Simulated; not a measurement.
All-electron atom: the einsteinium ion Es50+ in [Kr] 4d10 4f3 (the NIST ground configuration).

Calculated with a radial shooting solver on a logarithmic mesh with Libxc functionals: scalar-relativistic Kohn-Sham, r2SCAN, spin-polarised, spherical densities, finite nucleus; open shells are filled with parallel spins first (spin-orbit coupling, left out, can overturn this in heavy ions); meta-GGA in the generalised Kohn-Sham scheme; Fermi nuclear charge, rms radius 5.85 fm (estimated from 0.836 A^(1/3) + 0.57 fm).

Energy parts (hartree):
total: -32117.4945
kinetic: 39374.8411
electron-nucleus: -78121.0326
Hartree: 7069.8333
exchange-correlation: -441.1363

Orbitals (lengths in bohr, moments of r in powers of bohr; <r^-3> diverges for s and p1/2; r(max) is where P^2 peaks):
| orbital | occ. | eigenvalue (hartree) | <r^4> | <r^-3> | r(max) | <1/r> |
|---|---|---|---|---|---|---|
| 1s down | 1 | -5200.500 | 1.313e-07 | - | 0.007063 | 140.8 |
| 1s up | 1 | -5200.500 | 1.313e-07 | - | 0.007063 | 140.8 |
| 2s up | 1 | -1072.602 | 0.00001728 | - | 0.04295 | 33.28 |
| 2s down | 1 | -1072.597 | 0.00001727 | - | 0.04295 | 33.28 |
| 2p up | 3 | -882.8566 | 0.00001707 | 65380 | 0.03756 | 26.56 |
| 2p down | 3 | -882.8499 | 0.00001707 | 65380 | 0.03756 | 26.56 |
| 3s up | 1 | -341.0571 | 0.0005912 | - | 0.1219 | 12.25 |
| 3s down | 1 | -340.7694 | 0.0005898 | - | 0.1219 | 12.26 |
| 3p up | 3 | -288.8683 | 0.0007407 | 16610 | 0.1264 | 10.40 |
| 3p down | 3 | -288.5542 | 0.0007387 | 16640 | 0.1264 | 10.41 |
| 3d up | 5 | -249.0263 | 0.0005713 | 1710 | 0.1038 | 9.537 |
| 3d down | 5 | -248.7827 | 0.0005691 | 1714 | 0.1037 | 9.545 |
| 4s up | 1 | -146.4476 | 0.009582 | - | 0.2641 | 5.653 |
| 4s down | 1 | -146.0651 | 0.009624 | - | 0.2642 | 5.641 |
| 4p up | 3 | -128.1502 | 0.01273 | 5241 | 0.2823 | 4.960 |
| 4p down | 3 | -127.8082 | 0.01279 | 5216 | 0.2825 | 4.949 |
| 4d up | 5 | -112.3936 | 0.01375 | 526.9 | 0.2800 | 4.562 |
| 4d down | 5 | -112.0400 | 0.01383 | 524.0 | 0.2802 | 4.552 |
| 4f up | 3 | -98.08634 | 0.01056 | 130.4 | 0.2317 | 4.280 |
| 4f down | 0 | -97.63930 | 0.01066 | 130.1 | 0.2320 | 4.275 |
| 5s up | 0 | -79.47761 | 0.08856 | - | 0.4877 | 3.114 |
| 5s down | 0 | -79.25690 | 0.08904 | - | 0.4881 | 3.111 |
| 5p up | 0 | -71.66440 | 0.1170 | 2135 | 0.5242 | 2.799 |
| 5p down | 0 | -71.45097 | 0.1179 | 2129 | 0.5248 | 2.795 |

The highest occupied level is 4f up at -2669.1 eV. For comparison, the ionisation energy in NIST's Atomic Spectra Database is 2680 eV (theoretical). In exact Kohn-Sham theory the highest level is minus the ionisation energy, but local and semilocal functionals leave it too shallow, through self-interaction and a potential that decays too fast; potentials with the right tail come closer. The density falls to 0.001 e/bohr^3 at r = 0.85 bohr.

The run behind this needed 0.29 s of wall time on one thread (processor not recorded).
